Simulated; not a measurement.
Someone proposes this structure and relaxes it. C2H4OSi2, drawn as C=[SiH]OC#[SiH].

```xyz
9

C      1.5239    -0.4430     0.2114
O      0.5855    -1.4345     0.1553
Si    -1.0965    -1.0510    -0.0719
C     -1.5956     0.5356    -0.2256
Si     2.5892     0.6809     0.2753
H     -2.0889    -2.1343    -0.1292
H     -0.8732     1.3392    -0.1847
H     -2.6440     0.7598    -0.3663
H      3.5996     1.7474     0.3358
```
Charge 0, spin multiplicity 1.

What does the optimisation end at, by PBE0/def2-TZVP, restricted as run?

After 76 energy evaluations the energy has fallen by 71.1 kcal/mol and it rearranges. Against the intended bonding: No longer counted as bonds: Si5–H9 (1.47 → 2.66 Å). Newly counted as bonds: C1–H9 (3.02 → 1.09 Å), C4–Si5 (4.22 → 1.91 Å). The end point (C1): minimum.

Final geometry:
```xyz
9

C      1.5858    -0.0450    -0.0376
O      0.8680    -1.1158     0.2732
Si    -0.7494    -0.9108     0.6807
C     -0.9201     0.8277     0.0192
Si     0.8031     1.6336    -0.1215
H     -1.3589    -2.0556    -0.0673
H     -1.7421     1.4668     0.3325
H     -1.1391     0.4701    -1.0129
H      2.6526    -0.2710    -0.0662
```

Another start of this set ends 74.1 kcal/mol lower at this level (bonds 1 C–C, 2 C–H, 2 C–Si, 2 H–Si, 2 O–Si; Cs). The run left the plane of its flat start without a push: numerical noise or an electronic solution of lower symmetry broke it. Bonds are judged by distance (1.2 times the sum of covalent radii, 1.32 for bridging hydrogen, 1.5 where pieces are held stiffly; atoms across a flat four-ring of two O, N, S or halogen bridges, and doubly bridged s-block atoms, are not joined).
